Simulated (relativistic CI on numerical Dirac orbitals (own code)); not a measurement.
**Lr68+: sensitivity of the levels to the model**

Base calculation: Dirac-Coulomb-Breit CI, KLI orbitals optimised for each configuration, model QED (radiative potential, 1s self-energy scaled to tabulated hydrogen-like ionisation energies), unscaled Slater integrals.

Configuration list (outside the closed core [Ar] 3d10): 4s2 4p5, 4s2 4p4 4d, 4s 4p6, 4s2 4p4 4f, 4s 4p5 4d, 4s 4p5 4f, 4s2 4p3 4d 4f, 4s 4p4 4d2, 4p6 4d, 4p6 4f, 4s 4p4 4f2, 4p5 4d2, 4p4 4d3, 4p4 4d2 4f. Double excitations out of closed p, d and f shells are left out; levels of such configurations are missing from the list, as are those of other unlisted configurations, and high levels can miss mixing partners.

The lowest level and the first level of each name with at least 55 % of one term (blank where a level has no safe partner in the second run):

```csv
Level,Base (eV),Shift (eV)
4s2 4p5 2P°_3/2,0.000,0.000
4s2 4p4 4d 2D_3/2,277.823,
4s2 4p4 4d 4F_9/2,367.716,-135.909
4s2 4p4 4d 2P_1/2,374.973,-142.668
4s2 4p4 4d 2D_5/2,389.075,
4s2 4p5 2P°_1/2,571.480,-571.479
4s2 4p4 4f 4D°_1/2,683.313,-133.026
4s2 4p4 4f 4G°_11/2,714.986,-170.924
4s2 4p4 4f 2F°_7/2,724.048,
4s 4p6 2S_1/2,765.465,-625.626
4s2 4p4 4d 4D_1/2,818.564,
4s2 4p4 4d 2G_7/2,833.180,
4s2 4p4 4d 2G_9/2,942.498,-701.246
```

At this charge energies of transitions that change n are usually good to better than 1 %, and those within a shell (Δn = 0) to a few per cent.

Task: One thing was changed in a second run, which moved the levels as shown. Which?
A. non-relativistic limit
B. QED terms removed
C. configuration mixing switched off
D. Breit term removed

Result: A. Non-relativistic limit. Without relativity the fine structure collapses and s electrons lose their extra binding.

LS names give the leading component of a level, which can be under half, so a name can repeat, a term be missing and a line seem to break the LS rules.

Of two timed runs behind this, the shorter took 1.1 s of wall time and the longer 1.4 s, on one thread of Arm Neoverse V2. The hosts were shared with other jobs, which can slow a run.
